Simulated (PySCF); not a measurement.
Al(H)2(Me)(AsH3) (CH8AlAs), SMILES [AsH3].[CH3][AlH2] (of its parts, which are bonded in the computed structure), neutral, multiplicity 1.

Geometry optimised at ωB97X-D3(BJ)/def2-SVP. The structure was generated by enumeration; whether it is a known compound was not checked.

These are PySCF with HF/def2-TZVP values and carry that method's errors.

Isolated molecule, no solvent.

Computed frontier levels, gap, dipole moment and polarisability:
The highest occupied level comes out as -10.53 eV and the lowest empty level is 2.66 eV. The orbital gap is 13.19 eV and the dipole moment is 3.93 D. The quadrupole, principal values (traceless, Buckingham form, about the centre of nuclear charge) comes out as -3.32, -1.31, 4.63 D·Å and the mean static polarisability comes out as 70.3 bohr³ (10.42 Å³). The polarisability, principal values is 63.6, 68.4, 79.0 bohr³.
